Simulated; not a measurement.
Species: Bh. Configuration: [Rn] 5f14 6d5 7s2 (the NIST ground configuration). All-electron calculation, scalar-relativistic Kohn-Sham, r2SCAN, spin-unpolarised, spherical densities, finite nucleus; meta-GGA in the generalised Kohn-Sham scheme; Fermi nuclear charge, rms radius 5.97 fm (estimated from 0.836 A^(1/3) + 0.57 fm); hard spherical wall at 3 bohr. Program: a radial shooting solver on a logarithmic mesh with Libxc functionals.

Local quantities along the radius. ELF = 1/(1 + alpha^2) is the electron localisation function; alpha = (tau - tau_W)/tau_unif compares the Pauli kinetic energy density with that of the uniform gas. tau is taken from the large components.

r (bohr),ELF,alpha
0.0006227,1.000,0.01364
0.0007135,1.000,0.01479
0.000824,1.000,0.01623
0.000944,1.000,0.01784
0.001082,1.000,0.01976
0.001249,1.000,0.02222
0.001431,0.999,0.02506
0.001639,0.999,0.02858
0.001893,0.999,0.03327
0.002169,0.998,0.03893
0.002505,0.998,0.04674
0.00287,0.997,0.05652
0.003288,0.995,0.06962
0.003798,0.992,0.08879
0.004351,0.987,0.1143
0.004985,0.978,0.1507
0.005757,0.959,0.2073
0.006595,0.924,0.2868
0.007617,0.855,0.4120
0.008727,0.746,0.5836
0.009998,0.601,0.8142
0.01155,0.453,1.099
0.01323,0.361,1.329
0.01528,0.335,1.409
0.0175,0.376,1.288
0.02005,0.474,1.054
0.02316,0.602,0.8134
0.02653,0.699,0.6564
0.0304,0.748,0.5806
0.03511,0.741,0.5907
0.04022,0.671,0.7003
0.04645,0.529,0.9444
0.05322,0.394,1.240
0.06097,0.348,1.369
0.07041,0.424,1.165
0.08067,0.567,0.8736
0.09242,0.675,0.6934
0.1067,0.690,0.6697
0.1223,0.592,0.8307
0.1412,0.407,1.206
0.1618,0.330,1.426
0.1854,0.429,1.153
0.2141,0.617,0.7886
0.2453,0.705,0.6475
0.2833,0.669,0.7042
0.3245,0.502,0.9965
0.3718,0.315,1.476
0.4294,0.327,1.434
0.4919,0.518,0.9651
0.5636,0.637,0.7550
0.6509,0.624,0.7764
0.7457,0.548,0.9088
0.8612,0.473,1.056
0.9867,0.450,1.106
1.13,0.461,1.082
1.306,0.473,1.056
1.496,0.486,1.029
1.714,0.528,0.9460
1.979,0.593,0.8277
2.267,0.601,0.8155
2.619,0.369,1.307

On this mesh the ELF has minima near r = 0.015, 0.061, 0.16, 0.37, 0.99 bohr, which separate the shells, and maxima near 0.030 (0.75), 0.11 (0.69), 0.25 (0.70), 0.56 (0.64), 2.3 (0.60).

Time and hardware: the run behind this took 0.16 s of wall time on one thread of Intel Xeon Platinum 8375C. The host was shared with other jobs, which can slow a run.
